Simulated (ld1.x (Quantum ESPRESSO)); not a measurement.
Building the PAW potential for K (PBEsol, scalar-relativistic).

ld1.x (Quantum ESPRESSO) 7.5 input, shortened:

```
&input
   title='K', zed=19., rel=1, dft='PBESOL', iswitch=3,
   config='[Ar] 3d-2 4s1 4p0'
 /
 &inputp
   pseudotype=3, lpaw=.true., tm=.true., lloc=2,
   nlcc=.true., new_core_ps=.true.,
   which_augfun='BESSEL', rmatch_augfun=3.20
 /
5
4S  1  0   1.00   0.00  3.85  4.40  0.0
4S  1  0   0.00   0.65  3.85  4.40  0.0
4P  2  1   0.00   0.00  3.00  3.95  0.0
4P  2  1   0.00   2.15  3.00  3.95  0.0
3D  3  2  -2.00   0.15  4.45  4.45  0.0
 &test
   configts(1)='4s1 4p0'
 /
```

Is a potential produced?

No. ld1.x (Quantum ESPRESSO) 7.5 stopped with "new_paw_hamiltonian: negative rho": the spherical valence density built from the smooth waves and the augmentation charge turned negative at some radius.

Run time: the calculation behind this lasted 0.18 s of wall time on one thread (processor not recorded).
